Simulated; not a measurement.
Task: Bh, configuration [Rn] 5f12 6d7 7s2 (not the ground configuration). Method: Dirac Kohn-Sham, PBE, spin-unpolarised, spherical densities, finite nucleus; open shells fill j = l - 1/2 first; Fermi nuclear charge, rms radius 5.97 fm (estimated from 0.836 A^(1/3) + 0.57 fm); computed with a radial shooting solver on a logarithmic mesh with Libxc functionals. Some entries of the table are withheld. Estimate them.

orbital  occ.  eigenvalue (eV)  <r> (bohr)
1s1/2       2        -169259.9     0.01070
2s1/2       2        -33646.89     0.04394
2p1/2       2        -32706.47     0.03454
2p3/2       4        -24316.38     0.04705
3s1/2       2        -8901.911      0.1157
3p1/2       2              (1)      0.1074
3p3/2       4              (2)      0.1297
3d3/2       4        -5733.577      0.1108
3d5/2       6        -5371.338      0.1171
4s1/2       2        -2479.710      0.2487
4p1/2       2        -2262.408         (3)
4p3/2       4        -1701.236         (4)
4d3/2       4        -1361.379      0.2780
4d5/2       6        -1266.480      0.2893
4f5/2       6        -819.4128      0.2695
4f7/2       8        -792.0474      0.2748
5s1/2       2        -617.7427      0.4968
5p1/2       2        -523.4354      0.5072
5p3/2       4        -368.5480      0.5901
5d3/2       4              (5)      0.6308
5d5/2       6              (6)      0.6568
6s1/2       2        -104.0193       1.038
6p1/2       2         -71.9816       1.121
5f5/2       6         -48.5857      0.7970
5f7/2       6         -44.2494      0.8162
6p3/2       4         -42.1510       1.361
7s1/2       2          -7.5892       2.791
6d3/2       4              (7)       1.928
6d5/2       3              (8)       2.106

Result: 
(1) 3p1/2 eigenvalue (eV): -8449.689
(2) 3p3/2 eigenvalue (eV): -6442.695
(3) 4p1/2 <r> (bohr): 0.2446
(4) 4p3/2 <r> (bohr): 0.2859
(5) 5d3/2 eigenvalue (eV): -230.5556
(6) 5d5/2 eigenvalue (eV): -207.9114
(7) 6d3/2 eigenvalue (eV): -7.1828
(8) 6d5/2 eigenvalue (eV): -5.1282

The run behind this took 0.24 s (wall time) on one thread (processor not recorded).
